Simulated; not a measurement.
Reactions of `C[O][In]([Cl])[Cl]`.

Computed with an electronic-structure code on PBE0-D4/def2-TZVP structures; ΔE is electronic, products minus reactants. CCSD(T)/CBS adds triple-zeta CCSD(T) − MP2 to the extrapolated MP2 energy (def2 sets, frozen cores). This one scheme is used for every species, atoms too. DFT in def2-TZVPP. Open shells (•) are unrestricted, without spin–orbit coupling. Spin–orbit coupling would lower the free atoms: a little for C, Cl, O; strongly for In. def2 core potentials past Kr. Bonds to Br, In, Se, Sn are less sure, by a few kJ/mol each and by 10 to 20 or more in all where they break to atoms, as the def2 sets lack core-valence functions. Scalar relativity is left out up to krypton. One conformer a species, not always the lowest.

| reaction | ωB97M-V (kJ/mol) | PBE0-D4 (kJ/mol) |
| --- | --- | --- |
| `C[O][In]([Cl])[Cl]` + H₂O → `[OH][In]([Cl])[Cl]` + CH₃OH | -6 | -6 |
| `C[O][In]([Cl])[Cl]` → `[CH2]` (triplet) + `[OH][In]([Cl])[Cl]` | 377 | 372 |
| `C[O][In]([Cl])[Cl]` + H₂ → `C[O][InH][Cl]` + HCl | 73 | 73 |
| `C[O][In]([Cl])[Cl]` → `[CH3]`• + `[O][In]([Cl])[Cl]`• | 403 | 392 |
| `C[O][In]([Cl])[Cl]` → C• + 2 Cl• + 3 H• + In• + O• | 2610 | 2595 |
| `C[O][In]([Cl])[Cl]` + `COB(O)O` → `COB(O)OC` + `[OH][In]([Cl])[Cl]` | -7 | -6 |
| `C[O][In]([Cl])[Cl]` + `[OH][Sn]([OH])([OH])[Br]` → `C[O][In]([Cl])[Br]` + `[OH][Sn]([OH])([OH])[Cl]` | -6 | -6 |
| `C[O][In]([Cl])[Cl]` → `[Cl][InH][Cl]` + `C=O` | 110 | 119 |
| `C[O][In]([Cl])[Cl]` + H₂Se → `[Cl][In]([Cl])[SeH]` + CH₃OH | -96 | -104 |
| `C[O][In]([Cl])[Cl]` + CH₃NH₂ → `C[NH][In]([Cl])[Cl]` + CH₃OH | 6 | 5 |

Question: Give the CCSD(T)/CBS values in the same order. (Best estimate.)

Answer: the program gave: -1, 374, 79, 412, 2620, -5, -6, 121, -94, 5 kJ/mol.

Largest T1 diagnostic: 0.016, for `C[O][InH][Cl]`.

Wall-clock times of runs on species here (2 to 13 atoms): PBE0-D4/def2-TZVPP single point (21 runs), 0.05 to 9.6 s each on 2 to 4 threads; PBE0-D4/def2-TZVP vibrational analysis (21 runs), 0.15 s to 6.4 min each on 2 to 4 threads, plus one NVIDIA H100 GPU for one of the runs. They ran on various AMD EPYC, Arm Neoverse and Intel Xeon processors (where recorded). Some hosts and some GPUs were shared, so the times are rough. The program was a development build.
